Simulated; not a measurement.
Th3+, configuration [Xe] 4f14 5d10 5f1 6s1 6p6 6d1 (not the ground configuration). Calculated with a radial shooting solver on a logarithmic mesh with Libxc functionals: Dirac Kohn-Sham, PBEsol, spin-unpolarised, spherical densities, finite nucleus; open shells are shared between the two j in proportion to 2j + 1; Fermi nuclear charge, rms radius 5.7848 fm.

Normalised radial functions P(r) = r R(r) (large component), r in bohr:

```
   r/bohr * 6s1/2, o 5f7/2 (the largest magnitude, 0.974, reaches the edge; | marks zero, & curves that meet)
 0.001623                             o *
 0.001889                             o *
   0.0022                             o  *
 0.002561                             o  *
 0.002981                             o  *
  0.00347                             o  *
  0.00404                             o  *
 0.004703                             o  *
 0.005475                             o  *
 0.006425                             o  *
  0.00748                             o  *
 0.008708                             o  *
  0.01014                             o *
   0.0118                             o *
  0.01374                             o*
  0.01599                             &
  0.01862                            *o
  0.02168                           * o
  0.02524                         *   o
  0.02938                        *    o
  0.03448                        *    o
  0.04014                        *    o
  0.04672                        *    o
  0.05439                          *  |o
  0.06332                            *|o
  0.07372                             | &
  0.08582                             |  o *
  0.09991                             |   o  *
   0.1163                             |    o *
   0.1354                             |     &
   0.1589                             | *     o
    0.185                          *  |         o
   0.2153                     *       |          o
   0.2507                   *         |          o
   0.2919                    *        |         o
   0.3398                         *   |       o
   0.3955                             |  * o
   0.4605                             o         *
   0.5361                        o    |              *
   0.6241                  o          |             *
   0.7265             o               |       *
   0.8526         o                *  |
   0.9925      o        *             |
    1.155     o*                      |
    1.345  *   o                      |
    1.566   *    o                    |
    1.823       *   o                 |
    2.122             *o              |
    2.471                  o*         |
    2.876                     o  *    |
    3.348                        o  * |
    3.929                          o *|
    4.574                           o *
    5.325                            o*
      6.2                             &
    7.217                             &
    8.402                             &
```

6s1/2: eigenvalue -67.849 eV, 5 radial nodes at r = 0.0160, 0.0656, 0.169, 0.373, 0.816 bohr, <r> = 1.53 bohr, 90 % of the charge inside 2.17 bohr. 5f7/2: eigenvalue -25.344 eV, 1 radial node at r = 0.464 bohr, <r> = 1.53 bohr, 90 % of the charge inside 2.43 bohr.

Time and hardware: the calculation behind this took 0.33 s of wall time on one thread (processor not recorded).
